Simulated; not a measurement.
Input:

Input:
```yaml
crystal:
  periodic: [false, false, false]
  atoms:
    - {symbol: Bi, position_ang: [-0.00000000, -0.00000000, -1.09176399]}
    - {symbol: I, position_ang: [0.00000000, 0.00000000, 1.70974360]}
basis:
  gaussian:
    orbitals: def2-TZVP
hamiltonian:
  xc: {name: PBE0}
magnetization: {spin_polarized: true, initial_magnetization: 2}
relax: {f_tol: 0.003, max_steps: 100}
```

Problem. What final total energy does it print?

Solution. -512.39729 Eh (PBE0/def2-TZVP). The basis has 100 functions.
